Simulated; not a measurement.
Program: an electronic-structure code.

The input (input.yaml):

```yaml
crystal:
  periodic: [false, false, false]
  atoms:
    - { symbol: Li, position_ang: [-1.330108, 0.844681, -3.605694] }
    - { symbol: Al, position_ang: [0.088691, 0.721817, -1.35649] }
    - { symbol: O, position_ang: [-0.489965, -0.302541, -0.069155] }
    - { symbol: C, position_ang: [-0.028038, -0.605444, 1.202218] }
    - { symbol: H, position_ang: [1.469173, 1.436627, -0.876692] }
    - { symbol: H, position_ang: [0.90288, -0.078729, 1.447779] }
    - { symbol: H, position_ang: [0.16118, -1.680776, 1.299204] }
    - { symbol: H, position_ang: [-0.773823, -0.335624, 1.958831] }
basis:
  gaussian: { orbitals: cc-pVDZ }
hamiltonian:
  xc: hf
neb:
  order_check: false
  images: 0
  f_tol: 0.05
  max_iterations: 8
  spring: 20.0
  final_atoms:
    - { symbol: Li, position_ang: [-1.00744845, 1.08001873, -3.65963804] }
    - { symbol: Al, position_ang: [1.00699571, 1.38434993, -1.47683689] }
    - { symbol: O, position_ang: [-0.10928138, 0.00723231, -0.1260838] }
    - { symbol: C, position_ang: [0.18818339, -0.44783614, 1.18248286] }
    - { symbol: H, position_ang: [-0.9131679, -0.3634916, -0.46316368] }
    - { symbol: H, position_ang: [1.12008914, 0.03029972, 1.47382025] }
    - { symbol: H, position_ang: [0.31617374, -1.5308358, 1.19210799] }
    - { symbol: H, position_ang: [-0.60155425, -0.15972615, 1.87731232] }
  initial_path:
    images:
      - { positions_ang: [[-1.330108, 0.844681, -3.605694], [0.088691, 0.721817, -1.35649], [-0.489965, -0.302541, -0.069155], [-0.028038, -0.605444, 1.202218], [1.469173, 1.436627, -0.876692], [0.90288, -0.078729, 1.447779], [0.16118, -1.680776, 1.299204], [-0.773823, -0.335624, 1.958831]] }
      - { positions_ang: [[-1.35052803, 0.86426359, -3.58696519], [0.09331859, 0.72073663, -1.4069874], [-0.37922356, -0.23287212, -0.07181673], [-0.0073157, -0.58489807, 1.20283847], [1.36522607, 1.29996326, -0.83236587], [0.89036178, -0.06689598, 1.52179731], [0.1870316, -1.65930457, 1.2701666], [-0.79888075, -0.34098173, 1.9033338]] }
      - { positions_ang: [[-1.37094805, 0.88384618, -3.56823638], [0.09794618, 0.71965625, -1.4574848], [-0.26848213, -0.16320325, -0.07447845], [0.01340661, -0.56435213, 1.20345895], [1.26127914, 1.16329952, -0.78803973], [0.87784355, -0.05506296, 1.59581561], [0.2128832, -1.63783315, 1.2411292], [-0.8239385, -0.34633947, 1.8478366]] }
      - { positions_ang: [[-1.39136808, 0.90342878, -3.54950757], [0.10257378, 0.71857588, -1.5079822], [-0.15774069, -0.09353437, -0.07714018], [0.03412891, -0.5438062, 1.20407942], [1.1573322, 1.02663577, -0.7437136], [0.86532533, -0.04322995, 1.66983392], [0.2387348, -1.61636172, 1.2120918], [-0.84899625, -0.3516972, 1.7923394]] }
      - { positions_ang: [[-1.41178811, 0.92301137, -3.53077875], [0.10720137, 0.71749551, -1.55847961], [-0.04699926, -0.02386549, -0.0798019], [0.05485122, -0.52326026, 1.20469989], [1.05338527, 0.88997203, -0.69938746], [0.85280711, -0.03139693, 1.74385223], [0.2645864, -1.59489029, 1.18305441], [-0.874054, -0.35705493, 1.7368422]] }
      - { positions_ang: [[-1.43220814, 0.94259396, -3.51204994], [0.11182896, 0.71641514, -1.60897701], [0.06374218, 0.04580338, -0.08246363], [0.07557352, -0.50271433, 1.20532037], [0.94943834, 0.75330829, -0.65506133], [0.84028888, -0.01956391, 1.81787053], [0.290438, -1.57341887, 1.15401701], [-0.89911175, -0.36241266, 1.681345]] }
      - { positions_ang: [[-1.3472562, 0.97007891, -3.54156756], [0.29086231, 0.8500021, -1.58254898], [0.02913747, 0.03808917, -0.09118766], [0.09809549, -0.49173869, 1.20075286], [0.57691709, 0.52994831, -0.6166818], [0.89624894, -0.00959118, 1.74906048], [0.29558515, -1.56490225, 1.1616352], [-0.83960025, -0.32187536, 1.72053847]] }
      - { positions_ang: [[-1.26230426, 0.99756387, -3.57108518], [0.46989566, 0.98358905, -1.55612096], [-0.00546724, 0.03037495, -0.0999117], [0.12061747, -0.48076305, 1.19618536], [0.20439584, 0.30658833, -0.57830227], [0.95220899, 0.00038154, 1.68025042], [0.3007323, -1.55638564, 1.1692534], [-0.78008875, -0.28133806, 1.75973193]] }
      - { positions_ang: [[-1.17735233, 1.02504882, -3.6006028], [0.64892901, 1.11717601, -1.52969294], [-0.04007196, 0.02266074, -0.10863573], [0.14313944, -0.46978742, 1.19161786], [-0.16812541, 0.08322835, -0.53992274], [1.00816904, 0.01035427, 1.61144036], [0.30587944, -1.54786902, 1.17687159], [-0.72057725, -0.24080075, 1.79892539]] }
      - { positions_ang: [[-1.09240039, 1.05253377, -3.63012042], [0.82796236, 1.25076297, -1.50326492], [-0.07467667, 0.01494653, -0.11735977], [0.16566142, -0.45881178, 1.18705036], [-0.54064665, -0.14013162, -0.50154321], [1.06412909, 0.02032699, 1.54263031], [0.31102659, -1.53935241, 1.18448979], [-0.66106575, -0.20026345, 1.83811886]] }
      - { positions_ang: [[-1.00744845, 1.08001873, -3.65963804], [1.00699571, 1.38434993, -1.47683689], [-0.10928138, 0.00723231, -0.1260838], [0.18818339, -0.44783614, 1.18248286], [-0.9131679, -0.3634916, -0.46316368], [1.12008914, 0.03029972, 1.47382025], [0.31617374, -1.5308358, 1.19210799], [-0.60155425, -0.15972615, 1.87731232]] }
```

Run as:

```bash
$ dft run input.yaml --threads 1 --pin off --max-ram 2048MiB --backend cpu --events-out ev --progress --plain --runs-dir out
```

Question: What happens when this is run?

Answer: The input was rejected before any iteration.

```
Error: 2 input errors — fix all and re-run
  1. invalid value for `neb.images`: must be ≥ 1; got 0
  2. invalid value for `neb.initial_path`: its number of entries is 11 where neb.images is 0 — a listed band holds both endpoints and every movable image in path order, neb.images + 2 = 2 entries, and is never re-spaced: set neb.images to 9, or list 2 entries
```

Cost: the run behind this (8 atoms in its input) lasted 0.02 s of wall time on one thread of AMD EPYC 9R45 (Zen 5). The host was shared, and the program was a development build.
